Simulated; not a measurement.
Candidate structures and what became of them. C3H12Si2, drawn as CC(C)([SiH3])[SiH3]. Multiplicity 1 throughout.

Start A:

```xyz
17

C     -0.0867    -0.7745     1.4116
C     -0.0081     0.0508     0.1209
C     -0.0416     1.5500     0.4438
Si     1.5813    -0.3625    -0.7978
Si    -1.4561    -0.3871    -0.9984
H     -0.9920    -1.4194     1.4079
H     -0.1336    -0.1109     2.3024
H      0.8055    -1.4300     1.5105
H      0.8737     2.0558     0.0662
H     -0.1026     1.7114     1.5418
H     -0.9263     2.0309    -0.0270
H      2.7368    -0.0322     0.0495
H      1.6068    -1.7974    -1.1189
H      1.6497     0.4189    -2.0417
H     -1.4159    -1.8219    -1.3185
H     -2.7181    -0.0764    -0.3108
H     -1.3729     0.3944    -2.2413
```
Charge 0, spin multiplicity 1.

The numbers are results of PBE0/def2-TZVP, restricted as run, not measurements.

```csv
,start,first stationary point,final structure,"point group; torsions H6-C1-C2-Si4, Si4-C2-C3-H9, Si5-C2-Si4-H12 (°)",ΔE (kcal/mol)
A,"torsions set: H6-C1-C2-Si4 = -120 deg, Si4-C2-C3-H9 = 0 deg, Si5-C2-Si4-H12 = 180 deg",minimum,same bonds,"C2v; 179, 60, 180",0.0
B,"torsions set: H6-C1-C2-Si4 = 180 deg, Si4-C2-C3-H9 = -60 deg, Si5-C2-Si4-H12 = 120 deg","first-order saddle (Cs; mode on H; against the end: another conformation, H–Si–C–Si torsions 0/60/120/180° against 60/61/180°)",same bonds,"C2v; 180, -60, 60",0.0
C,"torsions set: H6-C1-C2-Si4 = 60 deg, Si4-C2-C3-H9 = -120 deg, Si5-C2-Si4-H12 = -120 deg",minimum,same bonds,"C2v; 61, -60, -60",0.0
D,force-field geometry of the drawing,minimum,same bonds,"C2v; 60, 60, 180",0.0
E,"torsions set: H6-C1-C2-Si4 = -120 deg, Si4-C2-C3-H9 = -120 deg, Si5-C2-Si4-H12 = 120 deg",minimum,same bonds,"C2v; 179, -61, -180",0.0
F,"torsions set: H6-C1-C2-Si4 = 0 deg, Si4-C2-C3-H9 = 0 deg, Si5-C2-Si4-H12 = 120 deg",minimum,same bonds,"C2v; -60, 60, -180",0.0
```

A symmetric start tends to keep its symmetry and may stop on a saddle point; such points were followed down their imaginary modes. ΔE is the electronic energy of the final structure above the lowest one found. Bonds are judged by distance (1.2 times the sum of covalent radii, 1.32 for bridging hydrogen, 1.5 where pieces are held stiffly; atoms across a flat four-ring of two O, N, S or halogen bridges, and doubly bridged s-block atoms, are not joined). An optimiser finds the nearest stationary point, so a lower structure may exist.
